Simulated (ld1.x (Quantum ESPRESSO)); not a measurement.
## Scattering properties, TM potential for Be

* Element: beryllium (Be)
* Generator: ld1.x (Quantum ESPRESSO) 7.5
* Type: norm-conserving Troullier–Martins (Kleinman–Bylander form)
* Functional: PBEsol
* Relativity: scalar-relativistic
* Frozen core: [He]
* Valence charge: 2
* Reference configuration: 2s2 2p0
* Partial waves: 2s (bound): rc 1.25 bohr; 2p (bound, empty): rc 3.55 bohr; 3d channel at 0.2 Ry: rc 3.00 bohr
* Local potential: all-electron potential smoothed inside 2.30 bohr (lloc = -1)
* Core correction: none

The phase is arctan(r·u′/u) with u = r·R(r), unwrapped; energies in Ry, scanned from -2 to 5 Ry. A pole is an energy at which the radial function vanishes at the test radius. The pseudo phase is shifted by a multiple of π to meet the all-electron one at the reference energy, and phase errors are pseudo minus all-electron; the curves can meet again beyond the range given. Levels narrower than the energy grid can be missing from the lists of poles.

Task: For each channel, where are the poles, and over which energies does the pseudopotential scatter like the atom?

Result:

```csv
channel,radius (bohr),reference energy (Ry),"poles, all-electron","poles, pseudo",unbroken range about the reference energy with phases within 0.05 rad,phase error 1 Ry above the reference energy (rad)
s,3.84,-0.41,"-0.18, 2.42","-0.18, 2.32",below 0.8,-0.010
p,3.84,-0.14,"0.14, 2.31","0.14, 2.63",below 0.7,+0.105
d,3.84,0.20,"1.42, 4.43","1.43, 4.53",below 2.6,+0.001
```

Phases in the d channel:

| E (Ry) | all-electron | pseudo |
| --- | --- | --- |
| -2.00 | 1.394 | 1.394 |
| -1.76 | 1.383 | 1.383 |
| -1.52 | 1.371 | 1.371 |
| -1.28 | 1.355 | 1.355 |
| -1.04 | 1.336 | 1.336 |
| -0.80 | 1.310 | 1.310 |
| -0.56 | 1.274 | 1.274 |
| -0.32 | 1.221 | 1.221 |
| -0.08 | 1.129 | 1.129 |
| 0.16 | 0.938 | 0.938 |
| 0.40 | 0.384 | 0.384 |
| 0.64 | -0.757 | -0.757 |
| 0.88 | -1.265 | -1.265 |
| 1.12 | -1.451 | -1.450 |
| 1.36 | -1.551 | -1.550 |
| 1.60 | -1.623 | -1.622 |
| 1.84 | -1.690 | -1.688 |
| 2.08 | -1.773 | -1.769 |
| 2.32 | -1.911 | -1.900 |
| 2.56 | -2.270 | -2.224 |
| 2.80 | -3.491 | -3.350 |
| 3.04 | -4.257 | -4.212 |
| 3.28 | -4.471 | -4.451 |
| 3.52 | -4.566 | -4.553 |
| 3.76 | -4.622 | -4.612 |
| 4.00 | -4.661 | -4.652 |
| 4.24 | -4.691 | -4.682 |
| 4.48 | -4.717 | -4.708 |
| 4.72 | -4.742 | -4.731 |
| 4.96 | -4.767 | -4.754 |

Run time: the run behind this took 0.5 s (wall time) on one thread (processor not recorded).
